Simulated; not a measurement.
The einsteinium ion Es2+, 97 electrons, occupied as [Rn] 5f11.

Method: scalar-relativistic Kohn-Sham, PBE, spin-polarised, spherical densities, finite nucleus; open shells are filled with parallel spins first (spin-orbit coupling, left out, can overturn this in heavy ions); Fermi nuclear charge, rms radius 5.85 fm (estimated from 0.836 A^(1/3) + 0.57 fm); hard spherical wall at 10 bohr; computed with a radial shooting solver on a logarithmic mesh with Libxc functionals.

Energy parts (hartree):
part                       energy
total                 -33793.8667
kinetic                41065.7224
electron-nucleus      -86719.7761
Hartree                12399.9786
exchange-correlation    -539.7916

Orbitals (lengths in bohr, moments of r in powers of bohr; r(90%) holds 90 % of the orbital's charge):
orbital  occ.  eigenvalue (hartree)      <r^2>  r(90%)       <r^4>   <1/r>
1s down     1             -5108.217  0.0002114  0.0228   1.312e-07   140.8
1s up       1             -5108.217  0.0002114  0.0228   1.312e-07   140.8
2s up       1             -983.4959   0.003125  0.0802  0.00001729   33.26
2s down     1             -983.4954   0.003125  0.0802  0.00001728   33.26
2p up       3             -794.4214   0.002917  0.0799  0.00001707   26.56
2p down     3             -794.4209   0.002917  0.0799  0.00001707   26.56
3s up       1             -254.4086    0.02005   0.195   0.0006077   12.16
3s down     1             -254.3939    0.02005   0.195   0.0006077   12.16
3p up       3             -202.7916    0.02219   0.207   0.0007703   10.31
3p down     3             -202.7759    0.02219   0.207   0.0007702   10.31
3d up       5             -162.9142    0.01861   0.195   0.0006015   9.474
3d down     5             -162.9018    0.01860   0.195   0.0006014   9.474
4s up       1             -67.86182    0.09107   0.406     0.01183   5.332
4s down     1             -67.85249    0.09107   0.406     0.01183   5.331
4p up       3             -51.04814     0.1086   0.446     0.01709   4.593
4p down     3             -51.04049     0.1086   0.446     0.01709   4.593
4d up       5             -35.85961     0.1174   0.472     0.02104   4.144
4d down     5             -35.85100     0.1174   0.471     0.02102   4.144
4f up       7             -20.40305     0.1117   0.476     0.02164   3.806
4f down     7             -20.38907     0.1117   0.476     0.02161   3.806
5s up       1             -15.92314     0.3737   0.814      0.1949   2.460
5s down     1             -15.87887     0.3730   0.814      0.1941   2.463
5p up       3             -10.55758     0.4819   0.930      0.3301   2.093
5p down     3             -10.50091     0.4809   0.929      0.3288   2.096
5d up       5              -5.39398     0.6530    1.10      0.6415   1.756
5d down     5              -5.32800     0.6520    1.10      0.6404   1.758
6s up       1              -2.69105      1.817    1.81       4.765   1.041
6s down     1              -2.63321      1.834    1.82       4.869   1.035
6p up       3              -1.45395      2.934    2.34       13.02  0.7997
6p down     3              -1.41345      2.989    2.36       13.57  0.7915
5f up       7              -0.72798      1.589    1.83       5.643   1.183
5f down     4              -0.66534      1.659    1.88       6.400   1.171
7s up       0              -0.57520      11.71    4.63       197.1  0.3850
7s down     0              -0.56588      11.94    4.67       204.7  0.3811
6d up       0              -0.48756      8.076    4.03       109.8  0.4769
6d down     0              -0.47207      8.419    4.12       119.4  0.4662
7p up       0              -0.36829      19.56    5.97       532.4  0.2953
7p down     0              -0.36265      19.93    6.03       552.0  0.2927

The highest occupied level is 5f down at -18.105 eV. Summed over all electrons, <r^2> = 53.29 bohr^2, which gives a Langevin (diamagnetic) susceptibility term of -42.2 x 10^-6 cm^3/mol. Spin moment in Bohr magnetons: 3. The spin density at the nucleus is -9.66 e/bohr^3 (1s 0.02, 2s -1.91, 3s -14.02, 4s 13.30, 5s -46.63, 6s 39.59). The pressure on the wall is 0.00000728 GPa. The density falls to 0.001 e/bohr^3 at r = 3.53 bohr.

Time and hardware: the run behind this took 0.48 s of wall time on one thread (processor not recorded).
